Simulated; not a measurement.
Reactions of `C[O][Sb]([Cl])[Cl]`.

Isolated molecules relaxed with PBE0-D4/def2-TZVP; ΔE leaves out vibrations. CBS: MP2 limit from def2 TZ/QZ plus the TZ coupled-cluster correction, frozen cores. This one scheme is used for every species, atoms too. Functionals use def2-TZVPP. No spin–orbit coupling; open shells (•) take unrestricted orbitals. Spin–orbit coupling would lower the free atoms: a little for C, Cl, O. def2 core potentials past Kr. Bonds to Sb are less sure, by a few kJ/mol each and by 10 to 20 or more in all where they break to atoms, as the def2 sets lack core-valence functions. Each species was taken in one conformer, which may not be the lowest.

| reaction | LDA (SPW92) (eV) | CCSD(T)/CBS(def2) (eV) |
| --- | --- | --- |
| `C[O][Sb]([Cl])[Cl]` + HCl → `[Cl][Sb]([Cl])[Cl]` + CH₃OH | -0.33 | -0.31 |
| `C[O][Sb]([Cl])[Cl]` + H–F → `[F][Sb]([Cl])[Cl]` + CH₃OH | -0.15 | -0.10 |
| `C[O][Sb]([Cl])[Cl]` → `C[O]`• + `[Cl][Sb][Cl]`• | 3.83 | 3.52 |
| `C[O][Sb]([Cl])[Cl]` + SiH₄ → `[SiH3][Sb]([Cl])[Cl]` + CH₃OH | 0.21 | 0.28 |
| `C[O][Sb]([Cl])[Cl]` → C• + 2 Cl• + 3 H• + O• + Sb• | 32.13 | 27.38 |

Largest T1 diagnostic: 0.019, for `C[O]`•.

Wall-clock times of runs on species here (2 to 8 atoms): PBE0-D4/def2-TZVPP single point (10 runs), 0.15 to 7.5 s each; PBE0-D4/def2-TZVP vibrational analysis (10 runs), 1.2 s to 7 min each. They ran on 2 to 4 threads of Arm Neoverse V1 (where recorded). Some hosts were shared, and the program was a development build.
